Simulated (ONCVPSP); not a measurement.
## Plane-wave convergence, ONCV potential for Pu

```json
{
 "Element": "Pu",
 "Generator": "ONCVPSP 4.0.1",
 "Type": "optimised norm-conserving Vanderbilt (ONCV)",
 "Functional": "PW91",
 "Relativity": "fully relativistic",
 "Frozen core": "[Xe] 4f14",
 "Valence charge": "26",
 "Reference configuration": "5d10 5f6 6s2 6p6 7s2",
 "Partial waves": "6s+7s: rc 2.65 bohr, ncon 4, nbas 8, qcut 3.5 1/bohr, 2 projectors; 6p: rc 2.45 bohr, ncon 4, nbas 9, qcut 5.7 1/bohr, 2 projectors, debl 1.6 Ha; 5d: rc 0.80 bohr, ncon 3, nbas 8, qcut 10.3 1/bohr, 2 projectors, debl 1.8 Ha; 5f: rc 1.65 bohr, ncon 5, nbas 9, qcut 10.5 1/bohr, 2 projectors, debl 2.6 Ha",
 "Local potential": "polynomial inside 0.50 bohr (lpopt 5, dvloc0 0 Ha)",
 "Core correction": "Teter function, fcfact 2.25, rcfact 1.45"
}
```

Open shells are filled in proportion to 2j + 1.

In the d channel the program set the typed energies aside and used -3.739, 0.250 Ha (j = l + 1/2; the other j can differ).

Question: For each optimised wave give the share of its norm inside rc, the residual kinetic energy above qcut (Ha) and the cutoffs (Ha) for errors of 10, 1, 0.1 and 0.01 mHa per electron.

Answer:

```
               wave  norm inside rc  residual KE  10 mHa  1 mHa  0.1 mHa  0.01 mHa
                 6s           0.987      4.2e-05     2.6    3.5      4.3      21.8
                 7s           0.130      2.4e-04     2.1    3.1     10.7      30.7
           6p j=3/2           0.837      5.8e-07     5.3   10.2     12.6      14.2
p projector 2 j=3/2           0.101      2.2e-06     4.2   10.5     13.0      15.1
           6p j=1/2           0.931      3.6e-07     4.8    6.2     11.2      13.5
p projector 2 j=1/2           0.128      2.9e-06     4.6    8.3     12.7      15.1
           5d j=5/2           0.442      2.5e-03    36.0  103.0    376.6     625.4
d projector 2 j=5/2           0.044      7.8e-04    31.8   43.4    484.0     800.2
           5d j=3/2           0.483      2.2e-03    38.4  108.1    390.1     668.5
d projector 2 j=3/2           0.046      5.1e-04    34.1   44.0    459.4     754.7
           5f j=7/2           0.695      1.4e-05    37.6   44.7     50.3      64.1
f projector 2 j=7/2           0.098      3.3e-05    37.7   45.7     52.2      74.1
           5f j=5/2           0.726      1.2e-05    38.2   45.2     50.5      58.0
f projector 2 j=5/2           0.099      3.8e-05    38.1   46.1     52.6      79.7
```

The occupied waves need 108 Ha and 390 Ha for 1 and 0.1 mHa. Note: ghosts flagged at negative energy: s at -1680.8 eV, s at -340.4 eV, p3/2 at -1278.4 eV, p3/2 at -108.6 eV, p1/2 at -1172.4 eV and 1 more; GHOST(+) flagged for d5/2 at 333.9 eV, d3/2 at 448.7 eV. A true bound ghost makes a file unfit for plane-wave use. 3 of 4 tests not solved or not reliable.

Run time: the ONCVPSP run behind this took 11 s of wall time on one thread (processor not recorded).
